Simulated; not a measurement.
Task: Method: scalar-relativistic Kohn-Sham, PBEsol, spin-polarised, spherical densities, point nucleus; open shells are filled with parallel spins first (spin-orbit coupling, left out, can overturn this in heavy ions); computed with a radial shooting solver on a logarithmic mesh with Libxc functionals. Each species is in its NIST ground configuration. Rank Po+, Pt+, Ir+, W+, Pb+, Os+, Tl+, Hf+, Au+, Rn+, Ta+, Re+, Bi+, At+, Hg+ by Delta-SCF ionisation energy (eV), largest first.

Result: Au+ 21.075, Tl+ 20.591, Rn+ 19.846, Pt+ 19.485, Hg+ 19.231, Ir+ 18.194, Po+ 17.806, Os+ 17.768, At+ 17.622, Re+ 17.257, W+ 16.538, Bi+ 15.819, Ta+ 15.737, Hf+ 15.011, Pb+ 13.655.

Cost: 30 timed runs behind this needed 0.31 to 0.37 s of wall time each (median 0.34 s), on one thread (processor not recorded).
